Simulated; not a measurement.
Initial-state core-level shifts of the einsteinium ion Es3+ when its valence configuration changes from [Rn] 5f10. All-electron calculation, Dirac Kohn-Sham, LDA (Slater exchange, Perdew-Wang correlation), spin-unpolarised, spherical densities, finite nucleus; open shells fill j = l - 1/2 first; Fermi nuclear charge, rms radius 5.85 fm (estimated from 0.836 A^(1/3) + 0.57 fm). Program: a radial shooting solver on a logarithmic mesh with Libxc functionals. Shifts are changes of the shell-averaged eigenvalues in eV (positive: less bound); the change of the density at the nucleus, which sets a Mossbauer isomer shift, is in e/bohr^3, on a base of 1.115e+07.

| valence | 2s | 3p | 4p | 4f | density at nucleus |
|---|---|---|---|---|---|
| 5f9 6d1 | -5.634 | -6.057 | -5.999 | -6.040 | +188 |
| 5f7 6d1 7p2 | -24.649 | -26.000 | -25.683 | -25.820 | +845 |
| 5f7 7s1 7p2 | -27.277 | -28.566 | -28.216 | -28.350 | +1555 |
| 5f9.5 6d0.5 | -2.775 | -2.979 | -2.954 | -2.974 | +92 |
| 5f8.5 6d0.5 7s1 | -10.911 | -11.518 | -11.402 | -11.464 | +872 |
| 5f8 7s2 | -16.434 | -17.235 | -17.045 | -17.129 | +1638 |
| 5f7 7p3 | -28.984 | -30.265 | -29.914 | -30.047 | +913 |
| 5f9 7s1 | -7.924 | -8.298 | -8.225 | -8.264 | +756 |
| 5f5 7s2 7p3 | -48.769 | -51.142 | -50.240 | -50.492 | +3143 |

Timing: 10 timed runs behind this took 0.17 to 0.21 s of wall time each (median 0.19 s), on one thread (processor not recorded).
